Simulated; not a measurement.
All-electron atom: Nb V in [Kr] 4d1.

Calculated with a radial shooting solver on a logarithmic mesh with Libxc functionals: scalar-relativistic Kohn-Sham, SCAN, spin-polarised, spherical densities, finite nucleus; open shells are filled with parallel spins first (spin-orbit coupling, left out, can overturn this in heavy ions); meta-GGA in the generalised Kohn-Sham scheme; Fermi nuclear charge, rms radius 4.324 fm.

Energy parts (eV):
| part | energy |
|---|---|
| total | -103878.177 |
| kinetic | 106963.797 |
| electron-nucleus | -248523.422 |
| Hartree | 40895.361 |
| exchange-correlation | -3213.912 |

Orbitals (lengths in bohr, moments of r in powers of bohr; <r^-3> diverges for s and p1/2):
orbital,occ.,eigenvalue (eV),<r^-3>
1s down,1,-18897.49,-
1s up,1,-18897.49,-
2s up,1,-2697.177,-
2s down,1,-2697.007,-
2p up,3,-2410.333,2347
2p down,3,-2410.206,2347
3s up,1,-494.5064,-
3s down,1,-494.4378,-
3p up,3,-399.7575,385.5
3p down,3,-399.6713,385.3
3d up,5,-245.8169,50.54
3d down,5,-245.6559,50.52
4s up,1,-105.7055,-
4s down,1,-104.6960,-
4p up,3,-80.2584,55.51
4p down,3,-79.1078,56.32
4d up,1,-43.4972,4.860

The highest occupied level is 4d up at -43.497 eV. For comparison, the ionisation energy in NIST's Atomic Spectra Database is 50.573 eV (measured). In exact Kohn-Sham theory the highest level is minus the ionisation energy, but local and semilocal functionals leave it too shallow, through self-interaction and a potential that decays too fast; potentials with the right tail come closer. The density falls to 0.001 e/bohr^3 at r = 2.98 bohr. Summed over all electrons, <r^2> = 20.83 bohr^2, which gives a Langevin (diamagnetic) susceptibility term of -16.5 x 10^-6 cm^3/mol. The electron density at the nucleus is 8.401e+04 e/bohr^3 (large components only).

Empty levels of this run are not shown, since the potential may be unsettled where no density lies.

The calculation behind this took 0.2 s on one thread of Arm Neoverse V2. The host was shared with other jobs, which can slow a run.
